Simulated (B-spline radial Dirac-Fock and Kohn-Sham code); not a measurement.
# Rf⁺: scattering cross sections and density moments

System: Rf⁺, configuration [Rn] 5f14 6d1 7s2 (predicted ground configuration).

Level of theory: Dirac-Fock orbitals of the configuration average with a finite nucleus; a radial atomic solver.

```
Sum of ⟨r⟩                          : 56.06 bohr
Sum of ⟨r²⟩                         : 72.75 bohr²
Sum of ⟨1/r⟩                        : 995.71 per bohr
Langevin diamagnetic susceptibility : -57.6 × 10⁻⁶ cm³/mol
Lamb shielding (α²/3)Σ⟨1/r⟩         : 17670 ppm
```

Coherent scattering is the Thomson cross section weighted by f₀², without anomalous dispersion; incoherent scattering is Klein-Nishina weighted by S. The Lamb formula is the non-relativistic shielding expression. Electron correlation is left out.

| hν (keV) | coherent (b) | incoherent (b) | incoherent per electron (b) |
| --- | --- | --- | --- |
| 1 | 6838 | 1.279 | 0.0124 |
| 2 | 6333 | 3.573 | 0.0347 |
| 5 | 4656 | 9.796 | 0.0951 |
| 8.0478 | 3413 | 14.83 | 0.144 |
| 10 | 2862 | 17.57 | 0.171 |
| 50 | 416.9 | 38.68 | 0.375 |
| 100 | 139.1 | 41.25 | 0.401 |
| 500 | 8.098 | 28.77 | 0.279 |

Incoherent scattering overtakes coherent scattering between 100 and 500 keV.

Values without a named source are computed, but for edge energies of neutral atoms, which are taken from tables.
